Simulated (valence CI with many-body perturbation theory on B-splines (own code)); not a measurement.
E1 line list for Bh V

Method: relativistic CI+MBPT: three valence electrons over a frozen Dirac-Fock core [Rn] 5f14, radial functions for each j: 9 s, 9 p, 10 d, 8 f, 5 g, 3 h, 1 i, with the one-electron correlation potential Σ1 (screened to all orders), the two-electron term Σ2, the three-electron term Σ3, Breit, model QED; selected single and double excitations, second order for the rest, scaled by the run's own slope (own B-spline code, finite nucleus).

No measured spectrum was set against this ion. As an estimate, terms of the open shell hold to 2 to 4 % of their energy, and close levels can change places; different configurations can be misplaced against each other by 1,000 to 8,000 cm⁻¹. Core correlation moves these levels by up to 17000 cm⁻¹, and in measured spectra 5 to 20 % of such shifts remained as error; rates that hang on mixing are uncertain with them.

Lines 101 to 150 of 209 in falling wavelength, among levels below 17.982 eV, chosen from the strongest by gf and those to the six lowest levels. Wavelengths and rates use the calculated energies, so an error of 2000 cm⁻¹ moves a line at 107.5 nm by 2.2 % and its rate by three times that or more. Electric multipoles are in the length gauge, E1 and E2 with the static RPA response of the core. Weak lines are less certain than strong ones. Lines between different terms over intervals too small for the method are left out, as are lines whose strength nearly cancels. Where a level lies close to another of its J and parity, the split of strength between their lines is uncertain. The highest levels of a list are the least certain.

Levels are named by their leading jj configuration (3d3/2^4 stands for four electrons in 3d with j = 3/2), which in mixed levels can hold well under half, so a name can repeat and another be missing. Letters in brackets count levels of one name in rising energy.

```tsv
λ vac (nm)	Upper	Lower	A (s⁻¹)	log gf	Branch %
107.5	(6d3/2 6d5/2 7p1/2) J=3/2 [a]	(6d3/2^2 6d5/2) J=1/2	6.06e+08	-0.38	35.8
106.7	(6d3/2^2 7p1/2) J=3/2	(6d3/2^3) J=3/2	1.37e+09	-0.03	67.7
106.2	(6d5/2^2 7p1/2) J=9/2	(6d3/2 6d5/2 7s) J=7/2 [a]	1.89e+08	-0.49	9.1
106.2	(6d3/2 6d5/2 7p1/2) J=7/2 [a]	(6d3/2^2 6d5/2) J=5/2 [a]	2.58e+08	-0.46	18.9
105.9	(6d3/2 7s 7p1/2) J=3/2 [b]	(6d3/2 6d5/2^2) J=1/2	1.11e+08	-1.13	4.4
105.5	(6d5/2^2 7p1/2) J=5/2	(6d3/2 6d5/2 7s) J=5/2 [a]	1.51e+08	-0.82	7.7
105.3	(6d3/2 6d5/2 7p1/2) J=5/2 [a]	(6d3/2^2 6d5/2) J=5/2 [a]	5.44e+08	-0.27	30.5
105.0	(6d5/2^2 7p1/2) J=3/2	(6d3/2 6d5/2 7s) J=5/2 [a]	3.14e+08	-0.68	11.8
105.0	(6d3/2 6d5/2 7p1/2) J=9/2	(6d3/2^2 6d5/2) J=9/2	8.76e+08	0.16	51.6
104.8	(6d3/2 6d5/2 7p1/2) J=3/2 [a]	(6d3/2^2 6d5/2) J=3/2	1.11e+08	-1.14	6.6
104.4	(6d3/2 7s 7p1/2) J=3/2 [a]	(6d3/2^2 7s) J=3/2	8.02e+08	-0.28	63.5
103.8	(6d3/2 6d5/2 7p1/2) J=1/2	(6d3/2^2 6d5/2) J=1/2	3.38e+08	-0.96	15.5
103.8	(6d3/2 6d5/2 7p1/2) J=5/2 [b]	(6d3/2^2 6d5/2) J=7/2	4.51e+08	-0.36	23.3
103.0	(6d3/2 6d5/2 7p1/2) J=9/2	(6d3/2^2 6d5/2) J=7/2	1.18e+08	-0.73	7.0
102.4	(6d5/2^2 7p1/2) J=7/2	(6d3/2 6d5/2^2) J=9/2	3.07e+08	-0.41	12.0
102.1	(6d3/2 6d5/2 7p1/2) J=7/2 [b]	(6d3/2^2 6d5/2) J=9/2	5.18e+08	-0.19	22.0
102.0	(6d5/2 7s 7p1/2) J=7/2	(6d3/2 6d5/2 7s) J=9/2	6.99e+08	-0.06	32.8
101.7	(6d3/2 6d5/2 7p1/2) J=5/2 [b]	(6d3/2^2 6d5/2) J=3/2	1.68e+07	-1.81	0.9
101.3	(6d3/2 6d5/2 7p1/2) J=1/2	(6d3/2^2 6d5/2) J=3/2	1.03e+09	-0.50	47.5
100.8	(6d5/2^2 7p1/2) J=7/2	(6d3/2^2 6d5/2) J=5/2 [b]	7.73e+07	-1.03	3.0
100.8	(6d5/2^2 7p1/2) J=9/2	(6d3/2 6d5/2^2) J=9/2	4.78e+08	-0.14	22.9
100.8	(6d3/2 6d5/2 7p1/2) J=3/2 [a]	(6d3/2^2 6d5/2) J=5/2 [a]	3.18e+08	-0.71	18.8
100.7	(6d5/2^2 7p1/2) J=5/2	(6d3/2 6d5/2^2) J=3/2	2.83e+08	-0.59	14.4
100.7	(6d5/2 7s 7p1/2) J=5/2	(6d3/2 6d5/2^2) J=5/2	1.52e+08	-0.86	7.8
100.3	(6d3/2 7s 7p1/2) J=5/2	(6d3/2^2 7s) J=5/2	4.26e+08	-0.41	23.7
100.3	(6d5/2^2 7p1/2) J=3/2	(6d3/2 6d5/2^2) J=3/2	5.20e+08	-0.50	19.6
100.2	(6d3/2 6d5/2 7p1/2) J=7/2 [b]	(6d3/2^2 6d5/2) J=7/2	7.06e+08	-0.07	30.0
99.97	(6d3/2 7s 7p1/2) J=3/2 [a]	(6d3/2^2 6d5/2) J=1/2	2.53e+07	-1.82	2.0
99.77	(6d5/2 7s 7p1/2) J=5/2	(6d3/2 6d5/2 7s) J=5/2 [a]	1.68e+08	-0.82	8.6
99.69	(6d3/2^2 7p3/2) J=7/2	(6d3/2 6d5/2^2) J=9/2	1.18e+08	-0.85	2.1
99.67	(6d5/2^2 7p1/2) J=7/2	(6d3/2 6d5/2^2) J=7/2 [a]	8.14e+08	-0.01	31.9
99.50	(6d3/2 6d5/2 7p1/2) J=3/2 [b]	(6d3/2^2 6d5/2) J=1/2	2.70e+07	-1.79	1.2
98.86	(6d5/2 7s 7p1/2) J=5/2	(6d3/2 6d5/2 7s) J=7/2 [a]	7.22e+08	-0.20	37.1
98.63	(6d5/2^2 7p1/2) J=3/2	(6d3/2 6d5/2^2) J=1/2	4.94e+08	-0.54	18.6
98.14	(6d3/2^2 7p3/2) J=7/2	(6d3/2^2 6d5/2) J=5/2 [b]	1.89e+08	-0.66	3.4
98.12	(6d5/2^2 7p1/2) J=9/2	(6d3/2 6d5/2^2) J=7/2 [a]	6.25e+07	-1.04	3.0
97.99	(6d3/2 7s 7p1/2) J=1/2	(6d3/2^2 7s) J=3/2	2.39e+08	-1.16	12.4
97.90	(6d3/2 6d5/2 7p1/2) J=5/2 [b]	(6d3/2^2 6d5/2) J=5/2 [a]	5.65e+08	-0.31	29.2
97.63	(6d3/2 7s 7p1/2) J=3/2 [a]	(6d3/2^2 6d5/2) J=3/2	6.72e+05	-3.42	0.1
97.32	(6d3/2 7s 7p1/2) J=3/2 [b]	(6d3/2^2 7s) J=5/2	1.47e+09	-0.08	58.7
97.18	(6d3/2 6d5/2 7p1/2) J=3/2 [b]	(6d3/2^2 6d5/2) J=3/2	4.84e+08	-0.56	20.8
96.67	(6d5/2^2 7p1/2) J=5/2	(6d3/2 6d5/2^2) J=7/2 [a]	4.22e+08	-0.45	21.5
96.58	(6d3/2^2 7p1/2) J=1/2	(6d3/2^3) J=3/2	1.34e+09	-0.43	66.8
95.37	(6d3/2 7s 7p1/2) J=3/2 [b]	(6d3/2^2 7s) J=3/2	1.92e+08	-0.98	7.6
94.90	(6d5/2 7s 7p1/2) J=7/2	(6d3/2 6d5/2 7s) J=7/2 [a]	3.16e+08	-0.47	14.8
94.72	(6d3/2 6d5/2 7p1/2) J=7/2 [b]	(6d3/2^2 6d5/2) J=5/2 [a]	1.06e+07	-1.94	0.5
94.09	(6d3/2 7s 7p1/2) J=3/2 [a]	(6d3/2^2 6d5/2) J=5/2 [a]	1.84e+08	-1.01	14.6
94.04	(6d3/2 7s 7p1/2) J=1/2	(6d3/2^2 6d5/2) J=1/2	4.24e+08	-0.95	22.0
93.90	(6d3/2 7s 7p1/2) J=5/2	(6d3/2^2 6d5/2) J=7/2	7.34e+08	-0.23	40.8
93.68	(6d3/2 6d5/2 7p1/2) J=3/2 [b]	(6d3/2^2 6d5/2) J=5/2 [a]	5.30e+08	-0.55	22.8
```

Time and hardware: the calculation behind this needed 3.7 min (wall time) on one thread of Intel Xeon at 2.3 GHz. The host was shared with other jobs, which can slow a run.
